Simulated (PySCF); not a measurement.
One of the candidates below gave these computed data.

All candidates are C7H14OS.

| technique | computed result |
| --- | --- |
| NMR, other nuclei | isotropic shieldings of nuclei other than C and H, by class: 45 (1 O), 53 (1 S) ppm [GIAO PBE0/pcSseg-1] |
| Rotational structure | rotational constants A, B, C: 2.456, 0.725, 0.642 GHz [GFN2-xTB] |
| Dipole | 2.58 D [PBE0/pcSseg-1] |
| 13C NMR | chemical shifts (computed TMS as zero) by class: 229.3 (1 C), 86.3 (1 C), 35.8 (1 C), 33.8 (1 C), 28.1 (3 C) ppm [GIAO PBE0/pcSseg-1] |
| 1H NMR | chemical shifts (computed TMS as zero) by class: 4.10 (2 H), 2.80 (3 H), 1.06 (9 H) ppm [GIAO PBE0/pcSseg-1] |

The electronic properties come from PySCF, for the isolated species, density fitting. Levels stand in brackets. The structure is a single GFN2-xTB conformer in the gas phase; no vibrational or solvent corrections. NMR classes are plain means over equivalent atoms (diastereotopic ones count apart unless rotation or inversion swaps them), as if these changed places fast.

Problem. Which candidate is it?
A. `C[C@@H]1CCC[S@@](=O)CC1`
B. `C=CC[C@@H](CC)[S@@](C)=O`
C. `CC(=S)OCC(C)(C)C`
D. `C=C[C@@H](C)CC[S@](C)=O`

Solution. C. It is `CC(=S)OCC(C)(C)C`. Numbering: `[CH3:1][C:2](=[S:3])[O:4][CH2:5][C:6]([CH3:7])([CH3:8])[CH3:9]`. Its formula, C7H14OS, gives 1 degree of unsaturation: 0 rings and 1 π bond in the structure found. 7 carbons fall into 5 classes; from least to most shielded: thiocarbonyl carbon [C2] (229.3 ppm), sp3 carbon bound to oxygen [C5] (86.3 ppm), methyl carbon [C1] (35.8 ppm), quaternary sp3 carbon [C6] (33.8 ppm), methyl carbon [C7/C8/C9] (28.1 ppm, 3 C). Hydrogen classes from least to most shielded: 2 H on an sp3 carbon bound to oxygen, C5 (4.10 ppm), 3 H on a methyl carbon, C1 (2.80 ppm), 9 H on 3 methyl carbons, C7/C8/C9 (1.06 ppm, a mean of values up to 0.8 ppm apart in this geometry). The other shieldings belong to: 45 ppm, oxygen bonded to 2 C [O4]; 53 ppm, thiocarbonyl sulfur [S3]. By its constants the optimised geometry is an asymmetric top.

The others, at the same levels:
- `C[C@@H]1CCC[S@@](=O)CC1` fails: it has 7 carbon classes against 5; its computed 13C shifts are 70.0 (1 C), 64.7 (1 C), 38.6 (1 C), 37.9 (1 C), 35.3 (1 C), 27.4 (1 C), 25.0 (1 C) ppm, 1H shifts are 3.19 (1 H), 3.13 (1 H), 2.89 (1 H), 2.78 (1 H), 2.08 (1 H), 1.72 (1 H), 1.61 (1 H), 1.45 (1 H), 1.26 (1 H), 1.26 (1 H), 1.22 (1 H), 1.00 (3 H) ppm and smallest rotational constant is 0.791 GHz (against 0.642 GHz).
- `C=CC[C@@H](CC)[S@@](C)=O` fails: it has 7 carbon classes against 5; its computed 13C shifts are 143.1 (1 C), 122.0 (1 C), 72.6 (1 C), 41.7 (1 C), 34.7 (1 C), 20.5 (1 C), 14.5 (1 C) ppm, 1H shifts are 6.02 (1 H), 5.25 (1 H), 5.22 (1 H), 2.73 (1 H), 2.54 (1 H), 2.26 (3 H), 2.10 (1 H), 1.98 (1 H), 1.16 (1 H), 1.15 (3 H) ppm and rotational constant A is 1.341 GHz (against 2.456 GHz).
- `C=C[C@@H](C)CC[S@](C)=O` fails: it has 7 carbon classes against 5; its computed 13C shifts are 153.2 (1 C), 122.9 (1 C), 61.7 (1 C), 46.1 (1 C), 41.2 (1 C), 30.9 (1 C), 23.7 (1 C) ppm, 1H shifts are 5.71 (1 H), 5.35 (1 H), 5.32 (1 H), 2.51 (1 H), 2.48 (1 H), 2.41 (1 H), 2.29 (1 H), 2.24 (3 H), 1.27 (1 H), 1.15 (3 H) ppm and rotational constant A is 2.168 GHz (against 2.456 GHz).

Each candidate is one conformer, not necessarily the lowest. The conformers computed, where there is a choice (atom-mapped SMILES and torsion angles):
- `[CH3:1][C:2](=[S:3])[O:4][CH2:5][C:6]([CH3:7])([CH3:8])[CH3:9]`: C1–C2–O4–C5 179°, C2–O4–C5–C6 180°, O4–C5–C6–C7 180°
- `[CH2:1]=[CH:2][CH2:3][C@@H:4]([CH2:5][CH3:6])[S@@:7]([CH3:8])=[O:9]`: C1–C2–C3–C4 -129°, C2–C3–C4–C5 -77°, C3–C4–C5–C6 -79°, C3–C4–S7–C8 80°
- `[CH2:1]=[CH:2][C@@H:3]([CH3:4])[CH2:5][CH2:6][S@:7]([CH3:8])=[O:9]`: C1–C2–C3–C4 125°, C2–C3–C5–C6 61°, C3–C5–C6–S7 62°, C5–C6–S7–C8 169°

The conformers of `C[C@@H]1CCC[S@@](=O)CC1` aren't listed.

Cost: 4 timed runs behind this (PBE0/pcSseg-1 NMR shielding; inputs of 23 atoms) took 62 s to 2.2 min of wall time each, on one thread of Intel Xeon at 2.5 GHz or Intel Xeon at 2.7 GHz (where recorded). Some hosts were shared, so the times are rough.
